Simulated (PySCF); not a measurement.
Cartesian coordinates in Å; atom numbers follow the order of the lines, from 1:
```xyz
17

C    -2.7903    0.0330    1.0305
C    -2.8298    0.9746    0.0806
Si   -1.3138    1.5324   -0.8454
N     0.1151    0.7074   -0.1905
C     0.7604   -0.3655   -0.7632
C     1.7558   -0.8059    0.0789
C     1.7038    0.0452    1.2116
F     2.5044   -0.0336    2.2666
C     0.6982    0.9643    1.0381
H    -3.6903   -0.2863    1.5676
H    -1.8521   -0.4573    1.3154
H    -3.7963    1.4373   -0.1609
H    -1.3628    1.1630   -2.2890
H    -1.1099    3.0034   -0.7053
H     0.4605   -0.7381   -1.7409
H     2.4472   -1.6282   -0.0887
H     0.3650    1.7714    1.6857
```

[PySCF: structure optimised with PBE0-D3(BJ)/def2-SVP; σ from GIAO-CAM-B3LYP/pcSseg-1; one averaged value for each set of equivalent atoms; non-relativistic; one conformer; gas phase]

Chemical shifts δ = σref − σ; 13C, 1H, 29Si vs TMS; 15N vs NH3; 19F against CFCl3, all at this level.

```
  atoms  nucleus  count  δ (ppm)
     C9      13C      1    114.2
    H15       1H      1     6.54
     C1      13C      1    151.1
     N4      15N      1        ?
     F8      19F      1   -160.8
     C6      13C      1        ?
     C2      13C      1    140.6
     C5      13C      1        ?
    H17       1H      1        ?
    H12       1H      1        ?
    H11       1H      1     5.74
    H10       1H      1     6.39
    H16       1H      1     6.26
H13/H14       1H      2     5.08
    Si3     29Si      1    -28.7
     C7      13C      1    167.9
```

**Question.** Estimate the values marked ?.

**Answer.** 
- C5: 131.2 ppm, aromatic CH next to a ring nitrogen
- C6: 109.4 ppm, aromatic CH
- H17: 6.54 ppm, hydrogen on an aromatic CH next to a ring nitrogen; it sits in the deshielding region of the aromatic ring current
- H12: 6.03 ppm, hydrogen on an alkene CH; a vinylic proton, deshielded by the sp2 carbon and the C=C anisotropy
- N4: 163.6 ppm, pyrrole-type ring nitrogen

Shifts are as computed, not scaled to solution data. Of 1211 compounds with measured shifts, 218 miss one by over three times the rms of a fit or turn the order of signals round; such compounds aren't used in these exercises. Unscaled 19F shifts against computed CFCl3 carry errors that often reach 10 to 50 ppm. Experimental scales use liquid or dissolved standards, which lie at an offset from isolated NH3 (liquid NH3: subtract about 20 ppm). Unscaled 15N shifts of sp2 nitrogen come out 20 to 40 ppm too high even then.

Timing: the CAM-B3LYP/pcSseg-1 NMR shielding run behind this (17 atoms in its input) took 42 s on one thread of Arm Neoverse V2, with a peak memory of 1.1 GiB. The host was shared with other jobs, which can slow a run.
